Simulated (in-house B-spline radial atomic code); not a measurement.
Response of neutral copernicium as one setting changes: the radius of a hard wall (bohr). Method: TDHF. A dash marks a strongly mixed or unbound state. A box has no continuum, so excitations may lie above minus the highest level. Computed with an all-electron radial atomic-structure program (B-spline basis): linear response of the closed shell [Rn] 5f14 6d10 7s2 with bare exchange (time-dependent Hartree-Fock); scalar-relativistic (spin-free one-electron X2C), finite nucleus, no spin-orbit coupling, no double excitations, S, P, D and F terms only; shells from n = 5 respond. Only terms of natural parity with L up to 3 were computed.

Spin-orbit coupling is strong here, so these LS terms don't match observed levels.

```
radius of a hard wall (bohr)  lowest 1P (eV)  lowest 3P, Tamm-Dancoff (eV)  minus highest occupied level (eV)  α (bohr³)
                         2.5   7s → 7p 40.24                 7s → 7p 36.82                             -33.86      3.753
                           3  7s → 7p 26.576                7s → 7p 23.018                             -7.863      6.638
                         3.5               -                             -                              2.699       10.2
                           4               -                             -                              7.446      13.96
                         4.5               ?                             ?                                  ?          ?
                         5.5               -                             -                             11.416      23.42
                         6.5               -                             -                             11.857      27.13
                           8               -                             -                             11.990      29.53
                          10               ?                             ?                                  ?          ?
                          15               -                             -                             12.008      30.28
```

Problem. What belongs in the row for 10?

Solution. lowest 1P (eV): -; lowest 3P, Tamm-Dancoff (eV): -; minus highest occupied level (eV): 12.007; α (bohr³): 30.2.

Problem. What belongs in the row for 4.5?

Solution. lowest 1P (eV): -; lowest 3P, Tamm-Dancoff (eV): -; minus highest occupied level (eV): 9.718; α (bohr³): 17.56.

Time and hardware: 9 timed runs behind this took 4 to 5.9 s of wall time each (median 4.5 s), on one thread of Arm Neoverse N1. The hosts were shared with other jobs.
